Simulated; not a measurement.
Calculated with an electronic-structure code (gas phase, PBE0-D4/def2-TZVP geometries, no zero-point term in ΔE). CCSD(T)/CBS adds triple-zeta CCSD(T) − MP2 to the extrapolated MP2 energy (def2 sets, frozen cores). This one scheme is used for every species. Functionals use def2-TZVPP. One conformer a species, not always the lowest.

Reaction (hydrogenolysis of the Si–F bond): `N[Si]1(F)CN1` + H₂ → `N[SiH]1CN1` + H–F

`N[Si]1(F)CN1`:

Cartesian coordinates in Å:
```
N -0.175 -0.581 -1.761
Si -0.425 0.156 -0.270
F -1.732 1.044 -0.472
C 0.708 0.637 1.066
N -0.081 -0.664 1.132
H 0.530 -1.283 -1.899
H -0.552 -0.211 -2.616
H 1.789 0.505 1.074
H 0.386 1.422 1.752
H -0.449 -1.025 1.994
```

H₂:

Cartesian coordinates in Å:
```
H 0.204 0.250 -0.187
H -0.204 -0.250 0.187
```

`N[SiH]1CN1`:

Z-matrix (Å, degrees):
```
Si
C 1 1.828
N 1 1.693 2 50.6
N 1 1.694 2 129.3 3 97.0
H 1 1.481 2 118.4 3 -111.0
H 2 1.092 1 118.3 3 106.0
H 2 1.089 1 125.2 3 -99.4
H 3 1.006 1 134.4 2 -111.2
H 4 1.005 1 122.9 2 -28.0
H 4 1.005 1 121.9 2 134.8
```

H–F:

Cartesian coordinates in Å:
```
F -0.406 -0.215 -0.013
H 0.406 0.215 0.013
```

| level | ΔE (kcal/mol) | difference from CCSD(T)/CBS |
| --- | --- | --- |
| revPBE-D4 | 28.5 | -1.1 |
| r2SCANh-D4 | 31.4 | 1.8 |
| r2SCAN0-D4 | 31.0 | 1.4 |
| BHLYP-D4 | 31.3 | 1.7 |
| B2PLYP | 30.4 | 0.8 |
| revPBE | 27.1 | -2.5 |
| r2SCAN | 31.6 | 2.0 |
| PBE0 | 27.9 | -1.7 |
| LC-ωPBE | 29.4 | -0.2 |
| HF/def2-SVP | 27.3 | -2.3 |
| HF/def2-TZVPP | 30.7 | 1.1 |
| SCS-MP2/def2-TZVPP | 30.3 | 0.7 |
| CCSD(T)/def2-TZVPP | 29.5 | -0.1 |
| MP2/def2-QZVPP | 30.4 | 0.8 |
| MP2/CBS(def2) | 30.3 | 0.7 |
| CCSD/CBS(def2) | 29.5 | -0.1 |
| CCSD(T)/CBS | 29.6 | 0 |

Largest T1 diagnostic among the species: 0.011.

The D4 term adds +0.7 kcal/mol with B3LYP and +0.4 kcal/mol with PBE0; it sums over pairs of atoms, weighted by their polarisabilities, and B3LYP, whose exchange is more repulsive, gets the larger term. At CCSD(T), def2-SVP lies −2.4 kcal/mol from the extrapolated value and def2-TZVPP −0.1 kcal/mol.

CCSD(T)/CBS has its own doubt, a few kJ/mol and more with outer-core shells, so smaller differences from it don't rank the levels.

B3LYP here is the variant with VWN-RPA as its local correlation; programs differ in this.

Wall-clock times of runs on species here (2 to 10 atoms): CCSD(T)/def2-QZVPP single point (2 runs), 0.15 to 0.75 s each on 2 threads; PBE-D4/def2-TZVPP single point (4 runs), 0.1 to 1.8 s each on 2 to 4 threads; CCSD(T)/def2-SVP single point (4 runs), 0.1 to 2.1 s each on 2 to 4 threads; r2SCANh-D4/def2-TZVPP single point (4 runs), 0.2 to 2.8 s each on 2 to 4 threads; MP2/def2-QZVPP single point (2 runs), 10 to 14 s each on 2 to 4 threads; PBE0-D4/def2-TZVP vibrational analysis (4 runs), 0.15 to 80 s each on 2 to 4 threads. The processor was Intel Xeon 6975P-C (where recorded). Some hosts were shared, so the times are rough. The program was a development build.
